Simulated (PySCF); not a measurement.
Electron correlation in Po⁺ (polonium, charge +1)

[Xe] 4f14 5d10 6s1 6p3 6d1, high-spin 6D determinant (an excited configuration). Computed with PySCF 2.14 in aug-cc-pwCVTZ-PP with ECP60MDF (8s7p6d4f1g, 96 functions), with scalar relativity through the core potential. Frozen: 5s2 5p6 5d10; 5 electrons correlated.

```
  level  correlation energy (mhartree)
   CCSD                         -27.02
    (T)                          -0.35
CCSD(T)                         -27.37
```

Diagnostics: T1 = 0.0029, D1 = 0.0051, largest double amplitude 0.026.

Spin-orbit coupling is strong in this species (close to jj coupling), so the high-spin LS determinant is a model state, not a physical level. The outer electron is Rydberg-like, and this basis confines it to a smaller radius and binds it less than a complete one would.

Cost of the coupled-cluster step: of the order of 21 core-seconds, for 5 correlated electrons.

Spin-orbit coupling is strong in this species, so the high-spin LS determinant is a model state.
